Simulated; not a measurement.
Bk13+, 84 electrons, occupied as [Hg] 5f2 6p2.

All-electron calculation, scalar-relativistic Kohn-Sham, r2SCAN, spin-polarised, spherical densities, finite nucleus; open shells are filled with parallel spins first (spin-orbit coupling, left out, can overturn this in heavy ions); meta-GGA in the generalised Kohn-Sham scheme; Fermi nuclear charge, rms radius 5.82 fm (estimated from 0.836 A^(1/3) + 0.57 fm). Program: a radial shooting solver on a logarithmic mesh with Libxc functionals.

Energy parts (hartree):
| part | energy |
|---|---|
| total | -32005.8585 |
| kinetic | 38505.3959 |
| electron-nucleus | -81075.4265 |
| Hartree | 11074.9758 |
| exchange-correlation | -510.8037 |

Orbitals (lengths in bohr, moments of r in powers of bohr):
orbital,occ.,eigenvalue (hartree),<r^2>
1s up,1,-4867.110,0.0002247
1s down,1,-4867.100,0.0002247
2s up,1,-937.5340,0.003332
2s down,1,-937.5319,0.003332
2p up,3,-765.4180,0.003069
2p down,3,-765.4123,0.003069
3s up,1,-247.8936,0.02133
3s down,1,-247.8695,0.02133
3p up,3,-200.5568,0.02339
3p down,3,-200.5308,0.02338
3d up,5,-162.6282,0.01959
3d down,5,-162.6070,0.01959
4s up,1,-71.84734,0.09718
4s down,1,-71.83004,0.09720
4p up,3,-56.35340,0.1149
4p down,3,-56.33966,0.1149
4d up,5,-41.83442,0.1245
4d down,5,-41.81772,0.1245
4f up,7,-26.92031,0.1196
4f down,7,-26.89386,0.1195
5s up,1,-22.92013,0.3994
5s down,1,-22.84093,0.3987
5p up,3,-17.94509,0.5024
5p down,3,-17.85259,0.5007
5d up,5,-12.90065,0.6500
5d down,5,-12.78916,0.6445
5f up,2,-8.01601,0.9727
5f down,0,-7.86628,0.9550
6s up,1,-9.46905,1.500
6s down,1,-9.25487,1.486
6p up,2,-7.82331,1.909
6p down,0,-7.59090,1.910
6d up,0,-6.03055,2.564
6d down,0,-5.81391,2.580
7s up,0,-5.04070,4.370
7s down,0,-4.86890,4.278

The highest occupied level is 6p up at -212.88 eV. The configuration is held as typed, so some empty levels lie below it. For comparison, the ionisation energy in NIST's Atomic Spectra Database is 240 eV (theoretical). In exact Kohn-Sham theory the highest level is minus the ionisation energy, but local and semilocal functionals leave it too shallow, through self-interaction and a potential that decays too fast; potentials with the right tail come closer. Summed over all electrons, <r^2> = 23.24 bohr^2, which gives a Langevin (diamagnetic) susceptibility term of -18.4 x 10^-6 cm^3/mol. The electron density at the nucleus is 1.054e+07 e/bohr^3 (large components only). The density falls to 0.001 e/bohr^3 at r = 2.45 bohr. Spin moment in Bohr magnetons: 4.

The calculation behind this took 0.35 s (wall time) on one thread (processor not recorded).
